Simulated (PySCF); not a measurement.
**Finite-field polarisability of Ni²⁺ (nickel, charge +2)**

[Ar] 3d8, high-spin 3F determinant. Computed with PySCF 2.14 in x2c-TZVPPall with one added diffuse shell each of s, p, d, f type (7s6p5d3f1g, 80 functions), with the spin-free X2C one-electron Hamiltonian (Gaussian nucleus). Frozen: [Ar]. Energy changes in a uniform field (μhartree):

```
axis  F (au)        HF       MP2      CCSD   CCSD(T)
   x  0.0086  -100.367  -114.832  -111.530  -113.768
   x  0.0172  -401.571  -459.493  -446.270  -455.239
   y  0.0086  -100.367  -114.832  -111.530  -113.768
   y  0.0172  -401.571  -459.493  -446.270  -455.239
   z  0.0086  -100.367  -114.832  -111.530  -113.768
   z  0.0172  -401.571  -459.493  -446.270  -455.239
```

**Question.** Derive α along x at CCSD(T) from the two fields.

**Answer.** With ΔE = −αF²/2 − γF⁴/24, α = −(16 ΔE(F) − ΔE(2F))/(6F²) = 3.076 bohr³.

**Question.** And the mean polarisability at each level?

**Answer.** HF 2.714, MP2 3.105, CCSD 3.016, CCSD(T) 3.076 bohr³.
